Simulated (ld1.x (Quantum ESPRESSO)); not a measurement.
# Logarithmic derivatives: V, ultrasoft

- Element: V (Z = 23)
- Generator: ld1.x (Quantum ESPRESSO) 7.5
- Type: ultrasoft
- Functional: LDA (PZ)
- Relativity: scalar-relativistic
- Frozen core: [Ar]
- Valence charge: 5
- Reference configuration: 3d3 4s0 4p0 (charge +2)
- Partial waves: 4s (bound, empty): rcut 2.00, rcutus 2.10 bohr; 4s channel at 3.35 Ry: rcut 2.00, rcutus 2.10 bohr; 4p (bound, empty): rcut 2.60, rcutus 3.20 bohr; 4p channel at 3.7 Ry: rcut 2.60, rcutus 3.20 bohr; 3d (bound): rcut 1.35, rcutus 1.75 bohr; 3d channel at 2.2 Ry: rcut 1.35, rcutus 1.75 bohr
- Local potential: all-electron potential smoothed inside 3.15 bohr (lloc = -1)
- Core correction: Bessel-smoothed model core inside 1.55 bohr
- Augmentation charge: PSQ, radius 1.55 bohr

The phase is arctan(r·u′/u) with u = r·R(r), unwrapped; energies in Ry, scanned from -4 to 5 Ry. A pole is an energy at which the radial function vanishes at the test radius. The pseudo phase is shifted by a multiple of π to meet the all-electron one at the reference energy, and phase errors are pseudo minus all-electron; the curves can meet again beyond the range given. Levels narrower than the energy grid can be missing from the lists of poles. Where the grid stepped over a known ghost or core level, its pole and its step of π were put in at the level’s energy.

| channel | radius (bohr) | reference energy (Ry) | poles, all-electron | poles, pseudo | unbroken range about the reference energy with phases within 0.05 rad | phase error 1 Ry above the reference energy (rad) |
| --- | --- | --- | --- | --- | --- | --- |
| s | 3.52 | -1.31 | -0.77, 3.51 | -2.51, -0.77, 3.51 | above -2.5 | +0.001 |
| p | 3.52 | -0.95 | -0.13, 4.19 | -0.15, 4.17 | below 1.2 | -0.007 |
| d | 3.52 | -1.59 | -1.55, 1.03 | -1.55, 1.07 | below -0.6 | +0.044 |

Note: ghost state, extra bound levels that the all-electron valence spectrum of the same l lacks: s at -34.1 eV. A true bound ghost makes a file unfit for plane-wave use.

Phases in the p channel:

```json
{"E (Ry)": "-4.00", "all-electron": "1.401", "pseudo": "1.399"}
{"E (Ry)": "-3.76", "all-electron": "1.392", "pseudo": "1.391"}
{"E (Ry)": "-3.52", "all-electron": "1.383", "pseudo": "1.381"}
{"E (Ry)": "-3.28", "all-electron": "1.371", "pseudo": "1.370"}
{"E (Ry)": "-3.04", "all-electron": "1.358", "pseudo": "1.356"}
{"E (Ry)": "-2.80", "all-electron": "1.341", "pseudo": "1.339"}
{"E (Ry)": "-2.56", "all-electron": "1.320", "pseudo": "1.318"}
{"E (Ry)": "-2.32", "all-electron": "1.292", "pseudo": "1.290"}
{"E (Ry)": "-2.08", "all-electron": "1.252", "pseudo": "1.250"}
{"E (Ry)": "-1.84", "all-electron": "1.191", "pseudo": "1.188"}
{"E (Ry)": "-1.60", "all-electron": "1.082", "pseudo": "1.078"}
{"E (Ry)": "-1.36", "all-electron": "0.837", "pseudo": "0.833"}
{"E (Ry)": "-1.12", "all-electron": "0.089", "pseudo": "0.087"}
{"E (Ry)": "-0.88", "all-electron": "-0.952", "pseudo": "-0.952"}
{"E (Ry)": "-0.64", "all-electron": "-1.327", "pseudo": "-1.329"}
{"E (Ry)": "-0.40", "all-electron": "-1.477", "pseudo": "-1.481"}
{"E (Ry)": "-0.16", "all-electron": "-1.562", "pseudo": "-1.567"}
{"E (Ry)": "0.08", "all-electron": "-1.621", "pseudo": "-1.628"}
{"E (Ry)": "0.32", "all-electron": "-1.671", "pseudo": "-1.682"}
{"E (Ry)": "0.56", "all-electron": "-1.722", "pseudo": "-1.736"}
{"E (Ry)": "0.80", "all-electron": "-1.781", "pseudo": "-1.803"}
{"E (Ry)": "1.04", "all-electron": "-1.863", "pseudo": "-1.899"}
{"E (Ry)": "1.28", "all-electron": "-1.998", "pseudo": "-2.068"}
{"E (Ry)": "1.52", "all-electron": "-2.287", "pseudo": "-2.457"}
{"E (Ry)": "1.76", "all-electron": "-3.033", "pseudo": "-3.347"}
{"E (Ry)": "2.00", "all-electron": "-3.920", "pseudo": "-4.054"}
{"E (Ry)": "2.24", "all-electron": "-4.286", "pseudo": "-4.331"}
{"E (Ry)": "2.48", "all-electron": "-4.442", "pseudo": "-4.461"}
{"E (Ry)": "2.72", "all-electron": "-4.527", "pseudo": "-4.535"}
{"E (Ry)": "2.96", "all-electron": "-4.581", "pseudo": "-4.585"}
{"E (Ry)": "3.20", "all-electron": "-4.619", "pseudo": "-4.621"}
{"E (Ry)": "3.44", "all-electron": "-4.648", "pseudo": "-4.649"}
{"E (Ry)": "3.68", "all-electron": "-4.672", "pseudo": "-4.672"}
{"E (Ry)": "3.92", "all-electron": "-4.692", "pseudo": "-4.692"}
{"E (Ry)": "4.16", "all-electron": "-4.710", "pseudo": "-4.712"}
{"E (Ry)": "4.40", "all-electron": "-4.727", "pseudo": "-4.730"}
{"E (Ry)": "4.64", "all-electron": "-4.744", "pseudo": "-4.750"}
{"E (Ry)": "4.88", "all-electron": "-4.760", "pseudo": "-4.773"}
```

The calculation behind this took 1.1 s on one thread (processor not recorded).
